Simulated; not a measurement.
Consider the formal exchange of groups at a B–F bond: `CCB(F)CC` + ethane → `CCB(CC)CC` + H–F.

Isolated molecules relaxed with PBE0-D4/def2-TZVP; ΔE leaves out vibrations. CBS: MP2 limit from def2 TZ/QZ plus the TZ coupled-cluster correction, frozen cores. This one scheme is used for every species. Functionals use def2-TZVPP. B3LYP here is the variant with VWN-RPA as its local correlation; programs differ in this. HSE06 is defined as in plane-wave codes. Each species was taken in one conformer, which may not be the lowest.

```json
{"level": "LDA (SPW92)", "ΔE (kcal/mol)": "38.4", "difference from CCSD(T)/CBS": "1.6"}
{"level": "PBE-D4", "ΔE (kcal/mol)": "37.7", "difference from CCSD(T)/CBS": "0.9"}
{"level": "BLYP-D4", "ΔE (kcal/mol)": "39.3", "difference from CCSD(T)/CBS": "2.5"}
{"level": "r2SCAN-D4", "ΔE (kcal/mol)": "40.2", "difference from CCSD(T)/CBS": "3.4"}
{"level": "B97M-V", "ΔE (kcal/mol)": "41.4", "difference from CCSD(T)/CBS": "4.6"}
{"level": "B3LYP-D4", "ΔE (kcal/mol)": "39.8", "difference from CCSD(T)/CBS": "3.0"}
{"level": "r2SCANh-D4", "ΔE (kcal/mol)": "40.0", "difference from CCSD(T)/CBS": "3.2"}
{"level": "r2SCAN0-D4", "ΔE (kcal/mol)": "39.7", "difference from CCSD(T)/CBS": "2.9"}
{"level": "HSE06-D4", "ΔE (kcal/mol)": "37.8", "difference from CCSD(T)/CBS": "1.0"}
{"level": "CAM-B3LYP-D4", "ΔE (kcal/mol)": "41.3", "difference from CCSD(T)/CBS": "4.5"}
{"level": "ωB97X-V", "ΔE (kcal/mol)": "39.6", "difference from CCSD(T)/CBS": "2.8"}
{"level": "ωB97M-V", "ΔE (kcal/mol)": "39.3", "difference from CCSD(T)/CBS": "2.5"}
{"level": "B2PLYP", "ΔE (kcal/mol)": "41.5", "difference from CCSD(T)/CBS": "4.7"}
{"level": "PBE", "ΔE (kcal/mol)": "40.4", "difference from CCSD(T)/CBS": "3.6"}
{"level": "revPBE", "ΔE (kcal/mol)": "41.4", "difference from CCSD(T)/CBS": "4.6"}
{"level": "BLYP", "ΔE (kcal/mol)": "44.5", "difference from CCSD(T)/CBS": "7.7"}
{"level": "r2SCAN", "ΔE (kcal/mol)": "41.1", "difference from CCSD(T)/CBS": "4.3"}
{"level": "PBE0", "ΔE (kcal/mol)": "40.2", "difference from CCSD(T)/CBS": "3.4"}
{"level": "B3LYP", "ΔE (kcal/mol)": "43.8", "difference from CCSD(T)/CBS": "7.0"}
{"level": "r2SCANh", "ΔE (kcal/mol)": "41.0", "difference from CCSD(T)/CBS": "4.2"}
{"level": "r2SCAN0", "ΔE (kcal/mol)": "40.8", "difference from CCSD(T)/CBS": "4.0"}
{"level": "BHLYP", "ΔE (kcal/mol)": "44.1", "difference from CCSD(T)/CBS": "7.3"}
{"level": "CAM-B3LYP", "ΔE (kcal/mol)": "43.8", "difference from CCSD(T)/CBS": "7.0"}
{"level": "LC-ωPBE", "ΔE (kcal/mol)": "40.9", "difference from CCSD(T)/CBS": "4.1"}
{"level": "RPA@PBE/def2-TZVPP", "ΔE (kcal/mol)": "38.1", "difference from CCSD(T)/CBS": "1.3"}
{"level": "HF/def2-SVP", "ΔE (kcal/mol)": "49.2", "difference from CCSD(T)/CBS": "12.4"}
{"level": "MP2/def2-SVP", "ΔE (kcal/mol)": "42.6", "difference from CCSD(T)/CBS": "5.8"}
{"level": "CCSD/def2-SVP", "ΔE (kcal/mol)": "44.1", "difference from CCSD(T)/CBS": "7.3"}
{"level": "CCSD(T)/def2-SVP", "ΔE (kcal/mol)": "43.6", "difference from CCSD(T)/CBS": "6.8"}
{"level": "HF/def2-TZVPP", "ΔE (kcal/mol)": "46.3", "difference from CCSD(T)/CBS": "9.5"}
{"level": "MP2/def2-TZVPP", "ΔE (kcal/mol)": "36.4", "difference from CCSD(T)/CBS": "-0.4"}
{"level": "SCS-MP2/def2-TZVPP", "ΔE (kcal/mol)": "38.4", "difference from CCSD(T)/CBS": "1.6"}
{"level": "CCSD/def2-TZVPP", "ΔE (kcal/mol)": "38.8", "difference from CCSD(T)/CBS": "2.0"}
{"level": "CCSD(T)/def2-TZVPP", "ΔE (kcal/mol)": "37.8", "difference from CCSD(T)/CBS": "1.0"}
{"level": "HF/def2-QZVPP", "ΔE (kcal/mol)": "46.2", "difference from CCSD(T)/CBS": "9.4"}
{"level": "MP2/def2-QZVPP", "ΔE (kcal/mol)": "35.7", "difference from CCSD(T)/CBS": "-1.1"}
{"level": "SCS-MP2/def2-QZVPP", "ΔE (kcal/mol)": "37.8", "difference from CCSD(T)/CBS": "1.0"}
{"level": "HF/CBS(def2)", "ΔE (kcal/mol)": "46.2", "difference from CCSD(T)/CBS": "9.4"}
{"level": "MP2/CBS(def2)", "ΔE (kcal/mol)": "35.3", "difference from CCSD(T)/CBS": "-1.5"}
{"level": "CCSD/CBS(def2)", "ΔE (kcal/mol)": "37.8", "difference from CCSD(T)/CBS": "1.0"}
{"level": "CCSD(T)/CBS", "ΔE (kcal/mol)": "36.8", "difference from CCSD(T)/CBS": "0"}
```

Largest T1 diagnostic among the species: 0.011.

Leaving LDA and LC-ωPBE aside and taking each functional with its dispersion term where it has one, the values, not all of them listed here, spread over 5.9 kcal/mol, from revPBE-D4 to B2PLYP. LDA lies −2.0 kcal/mol from PBE without D4. The D4 term adds −4.1 kcal/mol with B3LYP and −2.4 kcal/mol with PBE0; it sums over pairs of atoms, weighted by their polarisabilities, and B3LYP, whose exchange is more repulsive, gets the larger term.

CCSD(T)/CBS has its own doubt, a few kJ/mol and more with outer-core shells, so smaller differences from it don't rank the levels.

Wall-clock times of runs on species here (2 to 22 atoms): revPBE-D4/def2-TZVPP single point (4 runs), 0.15 to 5.5 s each on 2 to 4 threads, plus one NVIDIA H100 GPU for one of the runs; CAM-B3LYP-D4/def2-TZVPP single point (4 runs), 0.2 to 8 s each on 2 to 4 threads, plus one NVIDIA H100 GPU for one of the runs; r2SCAN0-D4/def2-TZVPP single point (4 runs), 0.45 to 8.5 s each on 2 to 4 threads, plus one NVIDIA H100 GPU for one of the runs; wB97X-V/def2-TZVPP single point (4 runs), 0.4 to 11 s each on 2 to 4 threads, plus one NVIDIA H100 GPU for one of the runs; PBE0-D4/def2-TZVP relaxation (4 runs), 0.76 s to 2.6 min each on 2 to 4 threads, plus one NVIDIA H100 GPU for one of the runs; CCSD(T)/def2-QZVPP single point (2 runs), 0.75 s to 4.8 min each on 2 threads. They ran on AMD EPYC 7R13 or Intel Xeon 6975P-C (where recorded). Some hosts and some GPUs were shared, so the times are rough. The program was a development build.
